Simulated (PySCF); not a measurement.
Species: Ge2O4 started as a ring, charge 0, multiplicity 1, gas phase. Level: ωB97X-D3(BJ)/def2-SVP // B3LYP-D3(BJ)/def2-SVP (PySCF). The multiplicity was assumed; other spin states weren't computed. 1 Ha = 27.2114 eV.

Relaxed geometry of the parent:
```xyz
6

Ge     1.1969     0.0004     0.5411
Ge    -1.1969    -0.0004    -0.5411
O     -0.0021     1.2450     0.0040
O      0.0022    -1.2450    -0.0040
O      2.6789     0.0005     1.2111
O     -2.6788    -0.0005    -1.2111
```

```csv
state (all at the geometry of the parent),total energy (Ha)
"parent, N electrons",-4454.07051
N − 1 electrons,-4453.63775
N + 1 electrons,-4454.11559
```

The lowest singlet excitation (Tamm–Dancoff, same level and geometry) is 4.61 eV; the HOMO lies at -11.58 eV against the vacuum level. Excitations are Tamm–Dancoff values on a coarser integration grid. The basis has no diffuse functions, so Rydberg states are missing or too high.

Task: Work out the vertical ionisation energy, the vertical electron affinity and the fundamental gap. How much is the lowest singlet exciton bound, and how far is −ε(HOMO) from the ionisation energy?

Result: IE = E(N − 1) − E(N) = 0.43276 Ha = 11.78 eV. EA = E(N) − E(N + 1) = 0.04508 Ha = 1.23 eV. Both are measured against an electron at rest far away. Fundamental gap IE − EA = 10.55 eV. The basis has no diffuse functions, which puts the anion too high, so the affinity is too small and the gap too large. Exciton binding = fundamental gap − S1 = 10.55 − 4.61 = 5.94 eV for the lone molecule; screening in a film lowers it. IE − (−ε(HOMO)) = 11.78 − 11.58 = 0.20 eV, which is zero for the exact functional.
